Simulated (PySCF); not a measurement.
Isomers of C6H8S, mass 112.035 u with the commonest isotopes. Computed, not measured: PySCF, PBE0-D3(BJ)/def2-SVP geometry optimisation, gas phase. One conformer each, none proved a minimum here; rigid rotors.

Problem. Order these by rotational constant B, largest first.
A. `[CH3:1][CH2:2][c:3]1[cH:4][cH:5][cH:6][s:7]1` with C1–C2–C3–C4 107° (2-ethylthiophene)
B. `[CH2:1]=[CH:2][S:3][CH2:4][C:5]#[C:6][CH3:7]` with C1–C2–S3–C4 157°, C2–S3–C4–C5 59°
C. `[CH3:1][CH2:2][c:3]1[cH:4][cH:5][s:6][cH:7]1` with C1–C2–C3–C4 74°
D. `Cc1ccsc1C` (2,3-dimethylthiophene)
E. `[CH2:1]=[CH:2][C:3](=[CH2:4])[C:5]([CH3:6])=[S:7]` with C1–C2–C3–C4 176°, C2–C3–C5–C6 127°

Solution. D (2370 MHz), E (1985 MHz), A (1717 MHz), C (1400 MHz), B (1055 MHz).

Problem. Order these by radius of gyration √(Σ m r²/M), largest first.
A. 2,3-dimethylthiophene, `Cc1ccsc1C`
B. `[CH:1]#[C:2][C@@H:3]1[CH2:4][CH2:5][S:6][CH2:7]1` with C2–C3–C4–C5 -174°, C3–C4–C5–S6 36°, C4–C5–S6–C7 -11°, C5–S6–C7–C3 -16°
C. `[CH2:1]=[CH:2][C:3](=[CH2:4])[C:5]([CH3:6])=[S:7]` with C1–C2–C3–C4 176°, C2–C3–C5–C6 127°
D. `[CH2:1]=[CH:2][S:3][CH2:4][C:5]#[C:6][CH3:7]` with C1–C2–S3–C4 157°, C2–S3–C4–C5 59°
E. `[CH3:1][CH2:2][c:3]1[cH:4][cH:5][cH:6][s:7]1` with C1–C2–C3–C4 107° (2-ethylthiophene)
F. `[CH3:1][CH2:2][c:3]1[cH:4][cH:5][s:6][cH:7]1` with C1–C2–C3–C4 74°

Solution. D (2.305 Å), B (1.997 Å), F (1.967 Å), C (1.920 Å), E (1.867 Å), A (1.813 Å).

Problem. Order these by rotational constant A, smallest first.
A. `[CH3:1][CH2:2][c:3]1[cH:4][cH:5][s:6][cH:7]1` with C1–C2–C3–C4 74° (3-ethylthiophene)
B. `[CH2:1]=[CH:2][S:3][CH2:4][C:5]#[C:6][CH3:7]` with C1–C2–S3–C4 157°, C2–S3–C4–C5 59°
C. 2,3-dimethylthiophene, `c1(C)ccsc1C`
D. `[CH3:1][CH2:2][c:3]1[cH:4][cH:5][cH:6][s:7]1` with C1–C2–C3–C4 107° (2-ethylthiophene)
E. `[CH2:1]=[CH:2][C:3](=[CH2:4])[C:5]([CH3:6])=[S:7]` with C1–C2–C3–C4 176°, C2–C3–C5–C6 127°
F. `[CH:1]#[C:2][C@@H:3]1[CH2:4][CH2:5][S:6][CH2:7]1` with C2–C3–C4–C5 -174°, C3–C4–C5–S6 36°, C4–C5–S6–C7 -11°, C5–S6–C7–C3 -16°

Solution. E (2567 MHz), C (3197 MHz), B (3844 MHz), D (4451 MHz), F (5416 MHz), A (5556 MHz).

```csv
SMILES,point group,Ia (u·Å²),Ib (u·Å²),Ic (u·Å²),κ,μa (D),μb (D),μc (D)
C=CSCC#CC,C1,131.46,479.22,580.00,-0.88,1.68,0.52,0.74
CCc1ccsc1,C1,90.96,361.01,414.94,-0.92,0.80,0.23,0.08
C=CC(=C)C(C)=S,C1,196.89,254.58,374.45,0.04,1.22,1.93,0.94
Cc1ccsc1C,–,158.09,213.27,365.01,0.09,0.95,0.04,0.04
CCc1cccs1,C1,113.54,294.32,373.25,-0.77,0.39,0.49,0.02
C#C[C@@H]1CCSC1,C1,93.32,364.11,436.27,-0.89,1.04,1.06,0.11
```

Time and hardware: 6 timed runs behind this (PBE0-D3(BJ)/def2-SVP geometry optimisation; inputs of 15 atoms) needed 33 s to 2.4 min of wall time each (median 79 s), on one thread of Intel Xeon at 2.5 GHz (where recorded). Some hosts were shared, so the times are rough.
